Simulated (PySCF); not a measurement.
Choosing a molecule for a target property.

All species are isolated and taken at one optimised geometry, non-relativistic unless stated. Electronic properties by PySCF.

The conformers computed, where there is a choice (atom-mapped SMILES and torsion angles):
- `[CH3:1][CH2:2][C:3]1([NH:4][SiH2:5][SH:6])[CH2:7][CH2:8]1`: C1–C2–C3–N4 65°, C2–C3–N4–Si5 -136°, C3–N4–Si5–S6 177°, H–S6–Si5–N4 75°
- `[F:1][C:2]([F:3])([F:4])[c:5]1[cH:6][cH:7][o:8][c:9]1[SiH3:10]`: F1–C2–C5–C6 124°
- `[O:1]=[C:2]1[CH:3]=[C:4]([CH2:5]/[CH:6]=[CH:7]\[Cl:8])[CH2:9][SiH2:10]1`: C3–C4–C5–C6 -107°, C4–C5–C6–C7 -112°
- `[CH3:1][S:2](=[O:3])(=[O:4])/[CH:5]=[CH:6]\[CH:7]1[CH2:8][CH2:9][CH2:10]1`: C1–S2–C5–C6 -177°, C5–C6–C7–C8 -161°
- `[CH2:1]=[CH:2]/[C:3](=[N:4]\[N:5]=[CH:6]\[CH2:7][CH3:8])[C:9]([F:10])([F:11])[F:12]`: C1–C2–C3–N4 179°, C3–N4–N5–C6 -105°, N5–C6–C7–C8 119°, C2–C3–C9–F10 179°

Question: Wanted: dipole moment above 4 D (PBE0/pcSseg-1) and HOMO–LUMO gap below 6 eV (PBE0/pcSseg-1), at GFN2-xTB geometries. Which candidate meets both?
A. `FC(F)(F)c1ccoc1[SiH3]`
B. `CS(=O)(=O)/C=C\C1CCC1`
C. `C1(C=C(C[SiH2]1)C/C=C\Cl)=O`
D. `CCC1(N[SiH2]S)CC1`
E. `C=C/C(=N\N=C\CC)C(F)(F)F`

Answer: E. Computed values:
```
                    species  dipole moment  HOMO–LUMO gap
      FC(F)(F)c1ccoc1[SiH3]         2.27 D        6.43 eV
          CCC1(N[SiH2]S)CC1         2.42 D        7.02 eV
C1(C=C(C[SiH2]1)C/C=C\Cl)=O         3.22 D        4.78 eV
      CS(=O)(=O)/C=C\C1CCC1         3.75 D        6.82 eV
   C=C/C(=N\N=C\CC)C(F)(F)F         4.21 D        5.24 eV
```

Run times: 5 timed runs behind this (PBE0/pcSseg-1 NMR shielding; inputs of 15 to 22 atoms) took 54 s to 3.1 min of wall time each (median 92 s), on one thread of Arm Neoverse N1 or Intel Xeon at 2.5 GHz (where recorded). Some hosts were shared, so the times are rough.
